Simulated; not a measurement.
`COC(=O)C(F)(F)F` + `O=CO` → `O=COC(F)(F)F` + `COC=O`  (substitution at a C–C bond)

Calculated with an electronic-structure code (gas phase, PBE0-D4/def2-TZVP geometries, no zero-point term in ΔE). CCSD(T)/CBS adds triple-zeta CCSD(T) − MP2 to the extrapolated MP2 energy (def2 sets, frozen cores). This one scheme is used for every species. DFT in def2-TZVPP. Each species was taken in one conformer, which may not be the lowest.

```
             level  ΔE (kcal/mol)  difference from CCSD(T)/CBS
            PBE-D4            5.3                          1.2
           BLYP-D4            5.1                          1.0
            B97M-V            3.6                         -0.5
        r2SCAN0-D4            3.4                         -0.7
           r2SCANh            3.6                         -0.5
             BHLYP            3.0                         -1.1
           LC-ωPBE            4.3                          0.2
     CCSD/def2-SVP            1.2                         -2.9
     HF/def2-TZVPP            0.9                         -3.2
SCS-MP2/def2-TZVPP            3.6                         -0.5
       CCSD(T)/CBS            4.1                            0
```

Largest T1 diagnostic among the species: 0.016.

In def2-TZVPP, CCSD(T) changes the Hartree–Fock value by +2.6 kcal/mol (the triples alone add +0.2 kcal/mol) and MP2 changes it by +3.2 kcal/mol. From PBE to PBE0 (25 % exact exchange), in def2-TZVPP and without D4, ΔE moves by −0.9 kcal/mol. Leaving LDA and LC-ωPBE aside and taking each functional with its dispersion term where it has one, the values, not all of them listed here, spread over 2.1 kcal/mol, from BHLYP-D4 to PBE-D4.

CCSD(T)/CBS has its own doubt, a few kJ/mol and more with outer-core shells, so smaller differences from it don't rank the levels.

Wall times of runs on species here (5 to 11 atoms): BLYP-D4/def2-TZVPP single point (4 runs), 0.75 to 1.7 s each on 2 to 4 threads, plus one NVIDIA H100 GPU for one of the runs; PBE0-D4/def2-TZVP vibrational analysis (4 runs), 51 to 95 s each on 2 to 4 threads, plus one NVIDIA H100 GPU for one of the runs. They ran on various AMD EPYC processors (where recorded). Some hosts and some GPUs were shared, so the times are rough. The program was a development build.
